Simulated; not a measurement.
**From CH3I to C4H9I: predicting a member**

On one C centre that keeps I, n of the H ligands are replaced by CH3. The atomisation energy (no zero-point term) y in kJ/mol at CCSD(T)/def2-TZVPP. Shapes, held fixed at every level: PBE0-D4/def2-TZVP. Programs: an electronic-structure code.

| molecule | n | y (kJ/mol) |
| --- | --- | --- |
| CH3I | 0 | 1531 |
| C2H5I | 1 | ? |
| C3H7I | 2 | 3957 |
| C4H9I | 3 | 5175 |

Q: Fit y = c + s·n to the known rows and predict C2H5I.

A: 
1. Means of the 3 rows: n = 1.66667, y = 3554.3.
2. Σ(Δn)² = 4.6667, Σ(Δn·Δy) = 5667.3, so the slope is 5667.3/4.6667 = 1214.4.
3. Intercept: 3554.3 − (1214.4) × 1.66667 = 1530.3. The largest residual of the fit is 2.1.
4. C2H5I: 1530.3 + (1214.4) × 1 = 2745 kJ/mol.

The run gave 2742 kJ/mol, so the prediction is off by +3 kJ/mol, about the scatter of the fit. The steps are nearly additive. The slope is the difference between a C–CH3 and a C–H bond with the ligands’ own bonds. Other levels give for C2H5I: HF/def2-TZVPP 2092; PBE-D4/def2-TZVPP 2846; MP2/def2-SVP 2679 kJ/mol. For atoms past krypton def2 sets carry core potentials with scalar relativity. Correlated rows may include outer-core shells of I, which these sets cover unevenly.

Timing: 12 timed runs behind this (inputs of 5 to 14 atoms) needed 0.5 s to 2.6 min of wall time each (median 4.6 s), on 2 to 4 threads of various AMD EPYC and Arm Neoverse processors, plus one NVIDIA H100 GPU for 3 of the runs. The hosts and some GPUs were shared, and the program was a development build.
